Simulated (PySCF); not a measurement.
# A failing input for Cl3Rh

```python
from pyscf import gto, dft

mol = gto.M(
    atom='Rh -0.2111 0 0; Cl 1.9877 0.0001 0; Cl -0.6834 2.1502 0; Cl -0.6832 -2.1502 0',
    basis='lanl2dz',
    ecp={'Rh': 'lanl2dz', 'Cl': 'lanl2dz'},
    charge=0,
    spin=2,
    verbose=4,
)
mf = dft.UKS(mol, xc='blyp')
mf.max_cycle = 1
mf = mf.newton()
mf.kernel()
mf.dip_moment()
print('orbital energies (hartree):', [e[max(0, n-3):n+3].round(4) for e, n in zip(mf.mo_energy, mol.nelec)])
```

```bash
$ OMP_NUM_THREADS=1 python input.py
```

The log, shortened:

```
[earlier lines left out]
number electrons alpha = 20  beta = 18
XC functionals = blyp

grids dens level: 3
******** <class 'pyscf.dft.uks.UKS'> Newton solver flags ********
SCF tol = 1e-09
conv_tol_grad = None
max. SCF cycles = 1
max_cycle_inner = 12
max_stepsize = 0.05
ah_start_tol = 1e+09
ah_level_shift = 0
ah_conv_tol = 1e-12
ah_lindep = 1e-14
ah_start_cycle = 1
ah_max_cycle = 40
ah_grad_trust_region = 2.5
kf_interval = 4
kf_trust_region = 5
canonicalization = True
Set conv_tol_grad to 3.16228e-05
tot grids = 78816

Initial guess E= -141.026423360572  |g|= 3.10672
macro= 0  E= -150.638173685772  delta_E= -9.61175  |g|= 2.08901  3 KF 15 JK
Canonicalize SCF orbitals
macro X = 1  E=-150.638173685772  |g|= 2.08901  total 4 KF 17 JK

SCF not converged.
SCF energy = -150.638173685772 after 1 cycles  <S^2> = 2.0886646  2S+1 = 3.0585386
Dipole moment(X, Y, Z, Debye):  8.95560, -0.00012, -0.00000
orbital energies (hartree): [array([-0.5214, -0.2713, -0.1439, -1.2757, -1.2385, -1.0915]), array([-0.686 , -0.5131, -0.1226, -1.5151, -1.2676, -1.2276])]
```

**Question.** Which setting is at fault, why, and what does a mended input give?

**Answer.** The cycle limit (1): the limit is below the number of cycles that the SCF needs. With this edit
```diff
- mf.max_cycle = 1
```
the run finishes: E(SCF) = -154.134455 Eh, 7 cycles, ⟨S²⟩ = 2.016, μ(SCF) = 1.54 D.

No search for the lowest solution was made, and open d or f shells often end in a higher one.

Time and hardware: of two timed runs behind this (inputs of 4 atoms; 1 unconverged or failed), the shorter lasted 9.2 s of wall time and the longer 44 s, on one thread of Arm Neoverse N1. The hosts were shared with other jobs, which can slow a run.
